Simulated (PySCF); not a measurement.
Al2(mu-OH)2(OH)4 (Al2H6O6), SMILES [Al]([OH])([OH])[OH].[OH][Al]([OH])[OH] (of the two monomers; the molecule is their bridged dimer), neutral, multiplicity 1. Atoms are numbered in the order given.

```xyz
14

Al    -0.0284    -1.4068     0.0000
Al    -0.0153     1.4318     0.0000
O     -0.1531     0.0044    -1.1917
H      0.0919     0.0009    -2.1221
O      1.5549    -2.0560     0.0000
H      1.7154    -3.0033     0.0000
O     -1.3227    -2.5216     0.0000
H     -2.2603    -2.3180     0.0000
O     -0.1531     0.0044     1.1917
H      0.0919     0.0009     2.1221
O      1.5154     2.1864     0.0000
H      2.3505     1.7126     0.0000
O     -1.3359     2.5090     0.0000
H     -2.2642     2.2692     0.0000
```

The structure is a stationary point at B3LYP-D3(BJ)/def2-SVP. The geometry has at least one imaginary mode, so it is a saddle point at that level. The isomer is the one that the SMILES or the coordinates give; other isomers of the formula were not compared. One conformer was computed; it need not be the lowest.

The numbers are results of HF/def2-TZVP run with PySCF, not measurements.

Atomic charges (e):

```csv
atom,IAO,Mulliken
Al1,1.52,1.00
Al2,1.52,0.98
O3,-0.84,?
H4,0.40,0.37
O5,-0.91,?
H6,0.37,?
O7,-0.90,?
H8,0.36,?
O9,-0.84,?
H10,0.40,0.37
O11,-0.90,?
H12,0.36,?
O13,-0.89,?
H14,0.36,?
```

Q: Complete the blanks. (Estimate from the structure and the level; the computed values follow.)

A: 
- O3, Mulliken: -0.64
- O5, Mulliken: -0.70
- H6, Mulliken: 0.34
- O7, Mulliken: -0.70
- H8, Mulliken: 0.33
- O9, Mulliken: -0.64
- O11, Mulliken: -0.69
- H12, Mulliken: 0.34
- O13, Mulliken: -0.70
- H14, Mulliken: 0.33
